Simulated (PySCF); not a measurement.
Bi, quartet (core potentials on Bi).

PySCF was given this input:
```python
from pyscf import gto, scf, dft

mol = gto.Mole()
mol.atom = '''
    Bi    0.000000    0.000000    0.000000
'''
mol.basis = 'def2-tzvp'
mol.ecp = {'Bi': 'def2-tzvp'}
mol.charge = 0
mol.spin = 3
mol.verbose = 4
mol.build()

mf = dft.UKS(mol)
mf.xc = 'camb3lyp'
mf = mf.density_fit(auxbasis='def2-universal-jkfit')
mf.kernel()
mf.analyze()
```

Problem. Estimate the HOMO energy that DF-CAMB3LYP/def2-TZVP (PySCF) returns for this input.

Solution. -7.25 eV

Problem. What <S^2> does DF-CAMB3LYP/def2-TZVP give?

Solution. 3.752

Problem. What is the computed number of basis functions (DF-CAMB3LYP/def2-TZVP)?

Solution. 50

These values belong to the state on which the SCF converged, which isn't shown to be the lowest.
